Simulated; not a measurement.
CH$_{6}$AlCl$_{2}$P (`[CH3][Al-]([PH3+])([Cl])[Cl]`), relaxed with RKS PBE0-D4/def2-TZVP from a PBE-D4/def2-SVP geometry. The force threshold is 0.005 eV/Å; the program also tests the step.

Charge 0, multiplicity 1.

Start:

```xyz
11

C    -0.202    0.723   -1.769
Al    0.666    0.757   -0.022
P    -0.359   -1.120    1.337
Cl    2.668    0.005    0.186
Cl    0.128    2.280    1.395
H    -0.043   -0.243   -2.291
H     0.216    1.520   -2.420
H    -1.294    0.904   -1.689
H    -1.755   -1.151    1.647
H     0.162   -1.187    2.663
H    -0.189   -2.489    0.963
```

| step | energy (eV) | largest force (eV/Å) | largest move (Å) |
| --- | --- | --- | --- |
| 1 | -42056.0054 | 0.534 | 0.000 |
| 2 | -42056.0379 | 0.152 | 0.024 |
| 3 | -42056.0408 | 0.025 | 0.025 |
| 4 | -42056.0412 | 0.010 | 0.015 |
| 5 | -42056.0413 | 0.005 | 0.002 |
| 6 | -42056.0413 | 0.003 | 0.005 |
| 7 | -42056.0413 | 0.003 | 0.007 |
| 8 | -42056.0413 | 0.003 | 0.009 |

End:

```xyz
11

C    -0.199    0.714   -1.756
Al    0.651    0.739   -0.012
P    -0.362   -1.124    1.346
Cl    2.652    0.030    0.169
Cl    0.130    2.278    1.365
H    -0.028   -0.231   -2.279
H     0.212    1.511   -2.384
H    -1.277    0.880   -1.686
H    -1.738   -1.125    1.648
H     0.166   -1.206    2.647
H    -0.210   -2.465    0.943
```

It took 37 s on 4 threads of an Arm Neoverse V2 on a shared host, with 0.71 GiB of host memory at the peak.
